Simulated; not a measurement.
Polarisability of neutral curium, [Rn] 5f7 6d1 7s2, at imaginary frequency. Method: non-relativistic Kohn-Sham, LB94 model potential, spin-polarised, spherical densities, point nucleus; open shells are filled with parallel spins first (spin-orbit coupling, left out, can overturn this in heavy ions); relativity is left out, which matters for an element this heavy; computed with a radial shooting solver on a logarithmic mesh with Libxc functionals. Response by self-consistent Sternheimer equations with the Hartree and adiabatic LDA kernel.

w (hartree)  alpha1(iw) (bohr^3)
0.00266                    164.5
0.0143                     162.1
0.0360                     150.4
0.0697                     122.8
0.118                      85.90
0.186                      54.08
0.280                      33.10
0.413                      20.66
0.605                      13.24
0.892                      8.472
1.35                       5.183
2.12                       2.899
3.59                       1.406
6.94                      0.5247
17.5                      0.1172

Static values: alpha1 = 164.5 bohr^3 (24.38 angstrom^3; uncoupled 322.5). C6 = 2660, triple-dipole C9 = 309100 atomic units. One-pole (London) frequency 4 C6 / (3 alpha1^2) = 0.131 hartree, against 0.217 for minus the highest occupied eigenvalue. Recommended static value: 144 bohr^3 (Schwerdtfeger and Nagle, 2023 table).

Run time: the run behind this took 2.7 s (wall time) on one thread (processor not recorded).
